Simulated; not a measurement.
Computed with an electronic-structure code on PBE0-D4/def2-TZVP structures; ΔE is electronic, products minus reactants. CBS: MP2 limit from def2 TZ/QZ plus the TZ coupled-cluster correction, frozen cores. This one scheme is used for every species. DFT in def2-TZVPP. One conformer a species, not always the lowest.

Reaction (redistribution): `CB(N)N` + `[AlH2][SiH2]Cl` → `CB(N)[SiH2]Cl` + `[NH2][AlH2]`

`CB(N)N`:

Cartesian coordinates in Å:
```
C 0.567 -0.092 -1.250
B -0.092 0.029 0.183
N 0.601 0.693 1.223
N -1.362 -0.550 0.423
H -0.176 -0.143 -2.050
H 1.237 0.742 -1.475
H 1.167 -1.007 -1.314
H 0.262 0.781 2.164
H 1.500 1.114 1.079
H -1.876 -1.024 -0.295
H -1.828 -0.544 1.313
```

`[AlH2][SiH2]Cl`:

Cartesian coordinates in Å:
```
Al -0.937 1.088 -0.083
Si 0.493 -0.909 -0.053
Cl 2.213 -0.181 0.882
H -1.877 1.399 1.156
H -0.833 2.109 -1.292
H 0.921 -1.446 -1.373
H 0.020 -2.059 0.764
```

`CB(N)[SiH2]Cl`:

Z-matrix (Å, degrees):
```
C
B 1 1.569
H 1 1.095 2 113.7
H 1 1.096 2 110.7 3 121.7
H 1 1.095 2 110.5 3 -121.8
N 2 1.391 1 121.4 3 -1.8
Si 2 2.025 1 121.0 3 177.8
H 6 1.009 2 122.6 1 -0.1
H 6 1.006 2 124.0 1 178.9
Cl 7 2.077 2 109.1 1 -55.0
H 7 1.491 2 113.5 1 -173.7
H 7 1.489 2 113.5 1 63.3
```

`[NH2][AlH2]`:

```xyz
6

N     0.494   -0.200    0.772
Al   -0.436    0.177   -0.682
H     1.334   -0.756    0.790
H     0.261    0.110    1.701
H     0.082   -0.399   -2.063
H    -1.735    1.069   -0.519
```

```csv
level,ΔE (kJ/mol),difference from CCSD(T)/CBS
PBE-D4,0.1,4.9
PBE,2.3,7.1
MP2/def2-TZVPP,-9.6,-4.8
CCSD/def2-TZVPP,-2.8,2.0
CCSD(T)/def2-TZVPP,-5.3,-0.5
HF/def2-QZVPP,7.5,12.3
MP2/def2-QZVPP,-9.4,-4.6
SCS-MP2/def2-QZVPP,-8.2,-3.4
HF/CBS(def2),7.4,12.2
CCSD/CBS(def2),-2.3,2.5
CCSD(T)/CBS,-4.8,0
```

Largest T1 diagnostic among the species: 0.011.

The D4 term adds −3.5 kJ/mol with B3LYP and −2.1 kJ/mol with PBE0; it sums over pairs of atoms, weighted by their polarisabilities, and B3LYP, whose exchange is more repulsive, gets the larger term. In def2-TZVPP, CCSD(T) changes the Hartree–Fock value by −13.0 kJ/mol (the triples alone add −2.5 kJ/mol) and MP2 changes it by −17.3 kJ/mol.

B3LYP here is the variant with VWN-RPA as its local correlation; programs differ in this.

CCSD(T)/CBS has its own doubt, a few kJ/mol and more with outer-core shells, so smaller differences from it don't rank the levels.

Wall times of runs on species here (6 to 12 atoms): PBE-D4/def2-TZVPP single point (4 runs), 1.7 to 2.7 s each on 2 to 4 threads; PBE0-D4/def2-TZVPP single point (4 runs), 1.5 to 3.1 s each on 2 to 4 threads; CCSD(T)/def2-TZVPP single point (4 runs), 4 s to 2.6 min each on 2 to 4 threads, plus one NVIDIA H100 GPU for one of the runs; PBE0-D4/def2-TZVP relaxation (4 runs), 10 to 66 s each on 2 to 4 threads; PBE0-D4/def2-TZVP vibrational analysis (3 runs), 46 s to 2.3 min each on 2 threads; CCSD(T)/def2-QZVPP single point, 77 s on 2 threads. They ran on various AMD EPYC and Arm Neoverse processors (where recorded). Some hosts and some GPUs were shared, so the times are rough. The program was a development build.
